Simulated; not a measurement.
Calculated with an electronic-structure code (gas phase, PBE0-D4/def2-TZVP geometries, no zero-point term in ΔE). CCSD(T)/CBS adds triple-zeta CCSD(T) − MP2 to the extrapolated MP2 energy (def2 sets, frozen cores). One conformer a species, not always the lowest.

Consider the substitution at a C–N bond: `CNCN` + `O[Si](O)(F)F` → `CO[Si](O)(F)F` + `NCN`.

```tsv
level	ΔE (eV)
HF/def2-QZVPP	0.16
HF/CBS(def2)	0.16
```

What does CCSD(T)/CBS give? (Estimate.)

The calculation gave: +0.29 eV. The listed levels differ from it by -0.13, -0.13 eV.

Largest T1 diagnostic among the species: 0.011.

Leaving LDA and LC-ωPBE aside and taking each functional with its dispersion term where it has one, the values, not all of them listed here, spread over 0.08 eV, from BHLYP-D4 to PBE-QIDH. LDA lies +0.08 eV from PBE without D4. In def2-TZVPP, CCSD(T) changes the Hartree–Fock value by +0.11 eV (the triples alone add +0.01 eV) and MP2 changes it by +0.16 eV.

CCSD(T)/CBS has its own doubt, a few kJ/mol and more with outer-core shells, so smaller differences from it don't rank the levels.

Wall-clock times of runs on species here: CCSD(T)/def2-TZVPP single point (4 runs), 33 s to 8.4 min each. They ran on 2 to 4 threads of Arm Neoverse V1 or Arm Neoverse V2 (where recorded). Some shared hosts; development build.
